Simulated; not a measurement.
Reactions of CH$_{4}$NPSi (`N#C[SiH2]P`).

Isolated molecules relaxed with PBE0-D4/def2-TZVP; ΔE leaves out vibrations. CCSD(T)/CBS is the MP2 limit (def2-TZVPP, def2-QZVPP) plus CCSD(T) − MP2 in def2-TZVPP, frozen cores. This one scheme is used for every species. Functionals use def2-TZVPP. def2 core potentials past Kr. For As, In, Se outer-core shells are correlated without core-valence functions, which leaves a few kJ/mol of doubt a bond. Scalar relativity is left out up to krypton. One conformer a species, not always the lowest.

| reaction | CCSD/CBS(def2) (kcal/mol) | r2SCAN-D4 (kcal/mol) | PBE-D4 (kcal/mol) |
| --- | --- | --- | --- |
| `N#C[SiH2]P` + NH₃ → `N#CN` + `[SiH3]P` | 21.1 | 17.2 | 15.8 |
| `N#C[SiH2]P` + `[Cl][InH][Cl]` → `N#[C][In]([Cl])[Cl]` + `[SiH3]P` | 5.1 | 7.1 | 7.1 |
| `N#C[SiH2]P` + H₂ → `[SiH3]P` + `C#N` | 3.7 | 5.6 | 5.3 |
| `N#C[SiH2]P` + CH₄ → `C[SiH2]C#N` + PH₃ | 4.2 | 5.6 | 6.7 |
| `N#C[SiH2]P` + `NCS` → `NCSP` + `N#C[SiH3]` | -1.0 | -2.3 | -2.1 |
| `N#C[SiH2]P` + `[SeH][SiH2][SeH]` → `P[Se][SiH2][SeH]` + `N#C[SiH3]` | 0.5 | 1.5 | 1.4 |
| `N#C[SiH2]P` + H₂Se → `P[SeH]` + `N#C[SiH3]` | 0.7 | 1.6 | 1.8 |
| `N#C[SiH2]P` + `O[AsH2]` → `PO[AsH2]` + `N#C[SiH3]` | 8.1 | 10.5 | 11.8 |
| `N#C[SiH2]P` + `C[SiH2]O` → `C[SiH2]OP` + `N#C[SiH3]` | 6.9 | 9.0 | 10.6 |

Task: Give the CCSD(T)/CBS values in the same order. (Estimate.)

Result: Computed: 21.5, 5.0, 4.7, 4.8, -1.4, 0.4, 1.0, 8.7, 7.6 kcal/mol.

Largest T1 diagnostic: 0.014, for `N#C[SiH2]P`.

Wall-clock times of runs on species here (2 to 11 atoms): PBE-D4/def2-TZVPP single point (22 runs), 0.1 to 16 s each; r2SCAN-D4/def2-TZVPP single point (22 runs), 0.2 to 18 s each; PBE0-D4/def2-TZVP relaxation (22 runs), 0.15 s to 3.4 min each; PBE0-D4/def2-TZVP vibrational analysis (21 runs), 0.15 s to 7.7 min each. They ran on 2 to 4 threads of various AMD EPYC, Arm Neoverse and Intel Xeon processors (where recorded). Some hosts were shared, and the program was a development build.
